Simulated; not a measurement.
Reactions of CH4SZn (`S[CH2][ZnH]`).

Gas-phase electronic energies from the program, PBE0-D4/def2-TZVP geometries. CBS: MP2 limit from def2 TZ/QZ plus the TZ coupled-cluster correction, frozen cores. This one scheme is used for every species, atoms too. Functionals use def2-TZVPP. Open shells (•) are unrestricted, without spin–orbit coupling. Spin–orbit coupling would lower the free atoms: a little for C, S. Bonds to Br, Zn are less sure, by a few kJ/mol each and by 10 to 20 or more in all where they break to atoms, as the def2 sets lack core-valence functions. Scalar relativity is left out up to krypton. One conformer a species, not always the lowest.

| reaction | r2SCAN-D4 (kJ/mol) |
| --- | --- |
| `S[CH2][ZnH]` + `C[SiH2]O` → `C[SiH2][O][ZnH]` + CH₃SH | -95 |
| `S[CH2][ZnH]` → C• + 4 H• + S• + Zn (atom) | 1956 |
| `S[CH2][ZnH]` + silanol → `[SiH3]O[CH2][ZnH]` + H₂S | 57 |
| `S[CH2][ZnH]` + CH₃SH → `CS[CH2][ZnH]` + H₂S | -12 |
| `S[CH2][ZnH]` + `BO[SiH2]F` → `F[SiH2][O][ZnH]` + `BCS` | 31 |
| `S[CH2][ZnH]` + `N=CBO` → `OB/C=N/CS` + `[ZnH2]` | 37 |
| `S[CH2][ZnH]` + HBr → `[ZnH][Br]` + CH₃SH | -178 |
| `S[CH2][ZnH]` + fluoromethane → `F[CH2][ZnH]` + CH₃SH | 18 |
| `S[CH2][ZnH]` + NH₃ → `NCS` + `[ZnH2]` | 62 |
| `S[CH2][ZnH]` + `CO[SiH3]` → `[SiH3]O[CH2][ZnH]` + CH₃SH | 17 |

(1) Give the CCSD(T)/CBS values in the same order. (Best estimate.)

Largest T1 diagnostic: 0.017, for Zn (atom).

Answers

(1) Computed: -97, 1933, 58, -12, 30, 44, -180, 21, 67, 17 kJ/mol.

Wall times of runs on species here (2 to 12 atoms): PBE0-D4/def2-TZVPP single point (21 runs), 0.25 to 4.6 s each on 2 to 4 threads; PBE0-D4/def2-TZVP vibrational analysis (19 runs), 2.9 s to 2.3 min each on 2 to 4 threads, plus one NVIDIA H100 GPU for one of the runs. They ran on various AMD EPYC, Arm Neoverse and Intel Xeon processors (where recorded). Some hosts and some GPUs were shared with other jobs. The program was a development build.
